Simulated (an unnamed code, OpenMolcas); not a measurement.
**A correction line for PBE0/def2-SVPD: dipole moment**

The dipole moment in D of 6 carbon molecules: x at PBE0/def2-SVPD, y as measured (NIST CCCBDB). Shapes, held fixed at every level: PBE0-D4/def2-TZVP. Programs: unnamed code, OpenMolcas 26.06. A level may come from different programs for different species; with the same settings they agree closely.

| molecule | x (D) | y (D) |
| --- | --- | --- |
| CHCl2F (dichlorofluoromethane) | 1.27 | 1.29 |
| C2HF3 (trifluoroethylene) | 1.28 | 1.40 |
| CH2Br2 (dibromomethane) | 1.45 | 1.43 |
| C2H3Cl (SMILES C=CCl) | 1.47 | 1.45 |
| CHF3 (trifluoromethane) | 1.61 | ? |
| CH3I (methyl iodide) | 1.69 | 1.62 |

Q: Fit y = c + s·x to the known rows and predict y for CHF3.

A: 
1. Means of the 5 rows: x = 1.4320, y = 1.438.
2. Σ(Δx)² = 0.11768, Σ(Δx·Δy) = 0.07702, so the slope is 0.07702/0.11768 = 0.65449.
3. Intercept: 1.438 − (0.65449) × 1.4320 = 0.501. The largest residual of the fit is 0.061.
4. CHF3: 0.501 + 0.65449 × 1.61 = 1.55 D.

The measured value is 1.65 D, so the prediction is off by -0.10 D, more than the largest residual. Uncorrected, PBE0/def2-SVPD misses CHF3 by -0.04 D, and the other rows by 0.05 on average. With references in doubt, neither the misses nor the line can be laid on the level alone. Left out in turn, the other rows are missed by 0.05 D on average, worse than no correction. The tabulated value of C2HF3 is in doubt (older tables, estimates, or at odds with other calculations) and kept here. For atoms past krypton def2 sets carry core potentials with scalar relativity. Relativity is left out for Br.

Wall-clock times: unnamed code (17 runs), 0.1 s to 5.2 min each. They ran on one thread of various AMD EPYC and Arm Neoverse processors. Each time covers all that its run computed. The hosts were shared, and the unnamed code was a development build.
